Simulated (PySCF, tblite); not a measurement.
Isomers of C8H17P. All values are computed: GFN2-xTB (tblite) harmonic vibrations without scaling, gas phase. Against measured fundamentals such values can be off by several per cent, at times by over 20. One conformer each.

Electronic energies: PBE0/pcSseg-1 single points on the GFN2-xTB geometries (PySCF, gas phase).

```
                SMILES  electronic energy, lowest = 0 (kJ/mol)
         CCCP1CC(CC)C1                                    73.2
        C=C(C)P(CC)CCC                                    92.5
 CC[C@@H](C)/P=C/C(C)C                                   103.6
      CCC(C)(C)P=C(C)C                                   114.5
   C=CC[P@@](C)(=CC)CC                                   254.3
C=[P@@]1(C)CCC[C@H]1CC                                   153.9
         CCP1CCC(C)CC1                                     0.0
```

Question: How do GFN2-xTB zero-point energies change the relative energies?

Answer: 
```json
{"SMILES": "CCP1CCC(C)CC1", "ZPE (kJ/mol)": "610.6", "of it from modes above 1550 cm⁻¹": "302.1", "electronic (kJ/mol)": "0.0", "with ZPE, lowest = 0 (kJ/mol)": "0.0", "lowest mode (cm⁻¹)": "61", "rings": "1"}
{"SMILES": "CCCP1CC(CC)C1", "ZPE (kJ/mol)": "608.2", "of it from modes above 1550 cm⁻¹": "303.9", "electronic (kJ/mol)": "73.2", "with ZPE, lowest = 0 (kJ/mol)": "70.9", "lowest mode (cm⁻¹)": "45", "rings": "1"}
{"SMILES": "C=C(C)P(CC)CCC", "ZPE (kJ/mol)": "598.7", "of it from modes above 1550 cm⁻¹": "315.5", "electronic (kJ/mol)": "92.5", "with ZPE, lowest = 0 (kJ/mol)": "80.6", "lowest mode (cm⁻¹)": "28", "rings": "0"}
{"SMILES": "CC[C@@H](C)/P=C/C(C)C", "ZPE (kJ/mol)": "604.4", "of it from modes above 1550 cm⁻¹": "305.2", "electronic (kJ/mol)": "103.6", "with ZPE, lowest = 0 (kJ/mol)": "97.5", "lowest mode (cm⁻¹)": "24", "rings": "0"}
{"SMILES": "CCC(C)(C)P=C(C)C", "ZPE (kJ/mol)": "602.7", "of it from modes above 1550 cm⁻¹": "305.9", "electronic (kJ/mol)": "114.5", "with ZPE, lowest = 0 (kJ/mol)": "106.6", "lowest mode (cm⁻¹)": "18i", "rings": "0"}
{"SMILES": "C=[P@@]1(C)CCC[C@H]1CC", "ZPE (kJ/mol)": "597.4", "of it from modes above 1550 cm⁻¹": "302.7", "electronic (kJ/mol)": "153.9", "with ZPE, lowest = 0 (kJ/mol)": "140.7", "lowest mode (cm⁻¹)": "59", "rings": "1"}
{"SMILES": "C=CC[P@@](C)(=CC)CC", "ZPE (kJ/mol)": "586.3", "of it from modes above 1550 cm⁻¹": "315.3", "electronic (kJ/mol)": "254.3", "with ZPE, lowest = 0 (kJ/mol)": "230.1", "lowest mode (cm⁻¹)": "42", "rings": "0"}
```

The zero-point energies span 24.3 kJ/mol, from `C=CC[P@@](C)(=CC)CC` to `CCP1CCC(C)CC1`. Slightly imaginary modes are left out of the zero-point energy: `CCC(C)(C)P=C(C)C` 17.6i cm⁻¹. The order is unchanged.

Question: And how do the electronic energies of GFN2-xTB itself compare?

Answer: `CCP1CCC(C)CC1` 0.0; `CCCP1CC(CC)C1` 56.5; `C=C(C)P(CC)CCC` 126.2; `CC[C@@H](C)/P=C/C(C)C` 111.6; `CCC(C)(C)P=C(C)C` 121.5; `C=[P@@]1(C)CCC[C@H]1CC` 144.2; `C=CC[P@@](C)(=CC)CC` 283.3 kJ/mol, lowest = 0. Against the energies above, taken from the same isomer `CCP1CCC(C)CC1`, the largest difference is 33.7 kJ/mol.

Question: What do entropy and thermal enthalpy add at 298.15 K and 1 bar (rigid rotor, harmonic oscillator, one conformer each)?

Answer: 
```csv
SMILES,point group,symmetry number,S (J/(mol K)),H − H(0) (kJ/mol),ZPE + H − H(0) − TS (kJ/mol)
CCP1CCC(C)CC1,C1,1,422.9,31.28,515.8
CCCP1CC(CC)C1,C1,1,445.4,33.00,508.4
C=C(C)P(CC)CCC,C1,1,478.4,37.08,493.1
C=[P@@]1(C)CCC[C@H]1CC,C1,1,432.4,33.14,501.7
C=CC[P@@](C)(=CC)CC,C1,1,480.6,38.45,481.5
```

Not tabulated: `CC[C@@H](C)/P=C/C(C)C` (lowest mode only 24 cm⁻¹); `CCC(C)(C)P=C(C)C` (lowest mode only 18i cm⁻¹).

Wall time of the runs with 26 atoms in the input, where recorded: PBE0/pcSseg-1 NMR shielding in PySCF (7 runs), 58 s to 3.5 min each. They ran on one thread of Arm Neoverse V1 or Arm Neoverse V2 (where recorded). Some hosts were shared with other jobs, which can slow a run.
